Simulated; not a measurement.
C3H10ClInO, singlet, geometry from GFN2-xTB (such geometries of metal compounds can be far from the true shape) (all electrons, no relativity), with bond 13-11 at 1.8 times its length; SC-NEVPT2/STO-3G, CASSCF(2,3).

The program was given this input:
Input:
```yaml
crystal:
  periodic: [false, false, false]
  atoms:
    - {symbol: In, position_ang: [0.06742285, 0.57220185, -0.08285033]}
    - {symbol: Cl, position_ang: [1.61415081, -1.09579581, -0.72391781]}
    - {symbol: C, position_ang: [0.79796974, 1.64114706, 1.73358803]}
    - {symbol: H, position_ang: [0.07634131, 1.49825786, 2.53420238]}
    - {symbol: H, position_ang: [0.91785237, 2.70387033, 1.54002182]}
    - {symbol: H, position_ang: [1.75637826, 1.21393312, 2.02011778]}
    - {symbol: C, position_ang: [-1.49309056, 0.85065022, -1.65595422]}
    - {symbol: H, position_ang: [-2.46611257, 0.98153614, -1.19024768]}
    - {symbol: H, position_ang: [-1.49825213, -0.03459897, -2.28787612]}
    - {symbol: H, position_ang: [-1.26310088, 1.72494000, -2.26112012]}
    - {symbol: C, position_ang: [-1.71234805, -2.21986637, 0.50080293]}
    - {symbol: O, position_ang: [-0.99325093, -1.26283127, 1.26452161]}
    - {symbol: H, position_ang: [-0.69275722, -2.77458927, -1.08842683]}
    - {symbol: H, position_ang: [-2.63822370, -1.74239528, 0.18424390]}
    - {symbol: H, position_ang: [-1.94567930, -3.09428536, 1.11437011]}
    - {symbol: H, position_ang: [-0.14675791, -1.66150970, 1.50786584]}
basis:
  gaussian:
    orbitals: STO-3G
magnetization: {spin_polarized: false}
correlation: {method: sc_nevpt2, electrons: all, active_space: {window: {electrons: 2, orbitals: 3}}}
```

Write the output that the program gives for this input, abridged.


```
Functional definition: HF
889 factors; integrals over basis functions are off by at most 8.6e-5 eV
mean field evaluation 1: about -172224.1864 eV, gradient 2.4e1 eV
mean field evaluation 2: about -172224.3744 eV, gradient 2.4e1 eV
mean field evaluation 4: about -172227.5749 eV, gradient 2.3e0 eV
mean field evaluation 8: about -172227.6049 eV, gradient 7.8e-5 eV
mean field -172227.60490777 eV, -6329.2477402972 hartree, gradient 2.1e-6 eV, S^2 0.000000; 0 other end points of the search recorded, 0 dependent functions left out; unrestricted orbitals would lower it
reference -172227.60490777 eV, -6329.2477402972 hartree; 51, 51 occupied and 15, 15 virtual orbitals, 889 factors
state -172229.97616652 eV, -6329.3348824487 hartree
state -172229.97616652 eV, -6329.3348824487 hartree; corrected -172235.95945422 eV, -6329.5547642161 hartree
Total energy: -172235.95945422 eV, -6329.5547642161 hartree
```
